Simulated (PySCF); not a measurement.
These are PBE-D3(BJ)/def2-TZVP // r2SCAN-D4/def2-TZVP (PySCF) values and carry that method's errors. Isolated molecules, 0 K electronic values unless said otherwise. 

Reference species (SMILES): `C=[C]C#N` (neutral, multiplicity 2).

| Item | Result |
|---|---|
| dipole moment | 3.87 D |

Changed species: `[H]/[C]=C/C#N` (H atom removed from C1; the reference has H atom removed from C2).

Problem. Give the shifts of the dipole moment.

Solution. the dipole moment rises by 0.28 D, to 4.15 D.
